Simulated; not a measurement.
C₂H₉GaN₂, SMILES `C[CH2][Ga]([NH2])[NH2]`, relaxed with RKS PBE0-D4/def2-TZVP from a GFN2-xTB geometry. The force threshold is 0.005 eV/Å; the program also tests the step.

Total charge 0; spin multiplicity 1.

Start:

```xyz
14

C    -0.754    0.209    1.972
C    -0.342    1.052    0.767
Ga    0.307   -0.094   -0.795
N     0.591   -1.896   -0.649
N     0.634    0.602   -2.458
H    -1.569   -0.466    1.710
H    -1.087    0.843    2.795
H     0.083   -0.394    2.324
H    -1.183    1.660    0.420
H     0.454    1.750    1.050
H     0.720   -2.489   -1.458
H     0.267   -2.462    0.124
H     1.151    0.092   -3.164
H     0.729    1.594   -2.639
```

**Question.** How much energy does the relaxation release, and in how many steps? (Estimate.)

**Answer.** Computed: 5.75 kJ/mol, in 12 steps, 1 of them rejected.

**Question.** Which bonds change most? (Estimate.)

**Answer.** Computed: C2–Ga3 from 2.043 to 1.967 Å; Ga3–N5 from 1.833 to 1.823 Å; N5–H13 from 1.013 to 1.006 Å; N4–H11 from 1.012 to 1.005 Å.

**Question.** Give the relaxed structure. (Best estimate.)

**Answer.** The program gave:
```xyz
14

C    -0.720    0.190    1.952
C    -0.349    1.007    0.718
Ga    0.291   -0.071   -0.797
N     0.499   -1.876   -0.636
N     0.696    0.637   -2.428
H    -1.520   -0.524    1.737
H    -1.067    0.826    2.772
H     0.132   -0.384    2.326
H    -1.206    1.595    0.375
H     0.429    1.738    0.963
H     0.730   -2.490   -1.397
H     0.190   -2.390    0.171
H     1.136    0.116   -3.167
H     0.759    1.627   -2.590
```

Wall times of runs on this molecule (14 atoms): PBE0-D4/def2-TZVP relaxation, 64 s; PBE0-D4/def2-TZVP vibrational analysis, 4.9 min. They ran on 4 threads of Arm Neoverse V2. The hosts were shared, so the times are rough. The program was a development build.
